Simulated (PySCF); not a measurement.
# A single-point calculation

[Gd(MeCN)]3+ (singlet in the valence; each metal's 4f electrons, 7 of them, lie in its core potential, out of spins and levels). PySCF 2.14.0, RKS TPSS, Gd lcecp-1-SVP with ECP53, N def2-SVP, C def2-SVP, H def2-SVP; non-relativistic Hamiltonian with scalar-relativistic core potentials where named; density fitting; no spin-orbit coupling. The geometry is an unrelaxed template.

```python
mol = gto.M(atom='''
Gd     0.00000     0.00000     0.00000
N      0.00000     0.00000     2.53250
C      0.00000     0.00000     3.69250
C      0.00000     0.00000     5.15250
H     -1.02770     0.00000     5.51580
H      0.51380    -0.89000     5.51580
H      0.51380     0.89000     5.51580''',
    basis={'Gd': 'lcecp-1-SVP', 'N': 'def2-SVP', 'C': 'def2-SVP', 'H': 'def2-SVP'},
    ecp={'Gd': 'lcecp-1-SVP'},
    charge=3, spin=0)
mf = dft.RKS(mol, xc='TPSS')
mf.grids.atom_grid = (50, 194)  # f atoms: unpruned, at least (60, 302)
mf = mf.density_fit()  # fitting sets: Gd AutoAux, N def2-universal-JKFIT, C def2-universal-JKFIT, H def2-universal-JKFIT
mf.conv_tol = 1e-08; mf.max_cycle = 55
mf.kernel(dm0)  # dm0: free metal ions and neutral atoms
```

Run from Python with OMP_NUM_THREADS=2; the lines above give its settings. Where DIIS fails, smearing, a level shift and second-order steps follow.
It took 5.5 s on 2 threads of Arm Neoverse V2 (shared host), peak memory 0.55 GiB.

(1) Where do the frontier levels lie, over both spins?

(2) What does the SCF print?

(3) What are the Mulliken charges and spins?

An lcecp potential fixes the number of 4f electrons, so in runs with it no electron can move into or out of that shell.

Results:

(1) HOMO -21.97 eV, LUMO -20.05 eV. The 4f levels lie in the core potential and are missing.

(2) 
```
init E= -160.145464190315
cycle= 1 E= -166.278996984982  delta_E= -6.13  |g|= 1.94  |ddm|= 3.55
cycle= 2 E= -136.473713314846  delta_E= 29.8  |g|= 4.96  |ddm|= 8.93
cycle= 3 E= -166.019642272328  delta_E= -29.5  |g|= 2.07  |ddm|= 8.71
cycle= 4 E= -166.943723708368  delta_E= -0.924  |g|= 1.24  |ddm|=  2.4
...
cycle= 11 E= -167.325209767694  delta_E= -1.33e-08  |g|= 8.35e-05  |ddm|= 0.000209
cycle= 12 E= -167.325209769903  delta_E= -2.21e-09  |g|= 2.2e-05  |ddm|= 8.34e-05
Extra cycle  E= -167.325209768404  delta_E= 1.5e-09  |g|= 6.66e-05  |ddm|= 0.000126
converged SCF energy = -167.325209768404
```

(3) 
```tsv
atom	charge (e)	spin (e)
Gd1	2.451	0.000
N2	-0.217	0.000
C3	0.069	0.000
C4	0.123	0.000
H5	0.192	0.000
H6	0.192	0.000
H7	0.192	0.000
```
The spin of the 4f electrons in the core isn't counted.
